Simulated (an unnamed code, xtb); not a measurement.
System: BaCl₂, charge 0, multiplicity 1. SMILES: [Cl][Ba][Cl]

Atoms: Ba1, Cl2, Cl3. Bonds: Ba1-Cl2, Ba1-Cl3.

Optimised bond lengths (Å) and angles (degrees) at several levels: GFN2-xTB with xtb; B3LYP-D3(BJ)/def2-TZVP with the unnamed code; wB97X-V/def2-TZVP with the unnamed code.

| coordinate | GFN2-xTB | B3LYP-D3(BJ)/def2-TZVP | wB97X-V/def2-TZVP |
|---|---|---|---|
| Ba1-Cl2 | 2.624 | … | 2.736 |
| Cl2-Ba1-Cl3 | 104.0 | … | 131.8 |

Task: Some entries are withheld; supply them.

Result: 
- Ba1-Cl2, B3LYP-D3(BJ)/def2-TZVP: 2.741
- Cl2-Ba1-Cl3, B3LYP-D3(BJ)/def2-TZVP: 127.4
